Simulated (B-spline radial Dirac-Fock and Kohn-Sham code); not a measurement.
**X-ray scattering factor of Am⁸⁵⁺**

System: Am⁸⁵⁺, configuration 1s2 2s2 2p6.

The run's input, task.json:

```json
{"items": [{
  "Z": 95,
  "q": 85,
  "cfg": [[1, 0, 2], [2, 0, 2], [2, 1, 6]],
  "A": 243,
  "rrms": 5.9048,
  "do": ["scatter"],
  "s": [0.0, 0.1, 0.12, 0.14, 0.18, 0.22, 0.26, 0.32, 0.4, 0.49, 0.6, 0.73, 0.89, 1.09, 1.34, 1.64, 2.01, 2.46, 3.02, 3.69, 4.52, 5.54, 6.79],
  "pz": [0, 0.1, 0.2, 0.3, 0.4, 0.5, 0.6, 0.8, 1.0, 1.2, 1.4, 1.6, 1.8, 2.0, 2.5, 3.0, 4.0, 5.0, 7.0, 10.0, 15.0, 20.0, 30.0, 40.0, 60.0, 100.0],
  "hv_scatter": [1000, 2000, 5000, 17479.3, 20000, 30000, 200000, 500000]
}]}
```

Launch: `python xray_run.py task.json out`

The computed values come from a radial B-spline solver: Dirac-Fock orbitals of the configuration average with a finite nucleus. f₀ is the Fourier transform of the spherical electron density, S the Waller-Hartree incoherent function, and s = sin θ/λ. The electron scattering factor follows from the Mott-Bethe formula f_e = 0.023934 Å⁻¹·(Z − f₀)/s².

```csv
s (Å⁻¹),f₀,S,f_e (Å)
0,10.000,0.000,–
0.1,9.998,0.002,203.443
0.12,9.997,0.003,141.282
0.14,9.996,0.004,103.800
0.18,9.994,0.007,62.794
0.22,9.991,0.011,42.037
0.26,9.987,0.015,30.099
0.32,9.981,0.023,19.872
0.4,9.970,0.036,12.719
0.49,9.955,0.054,8.478
0.6,9.933,0.080,5.656
0.73,9.901,0.118,3.822
0.89,9.853,0.175,2.573
1.09,9.780,0.261,1.717
1.34,9.671,0.389,1.137
1.64,9.512,0.574,0.761
2.01,9.280,0.842,0.508
2.46,8.949,1.217,0.340
3.02,8.476,1.742,0.227
3.69,7.846,2.420,0.153
4.52,7.017,3.280,0.103
5.54,5.998,4.290,0.069
6.79,4.856,5.372,0.047
```

f₀ starts at the number of electrons, 10, and has fallen to half at s ≈ 6.63 Å⁻¹. The sum of ⟨r²⟩ over the electrons is 0.02550 bohr². For an ion f_e diverges as s goes to zero, because of the net charge.
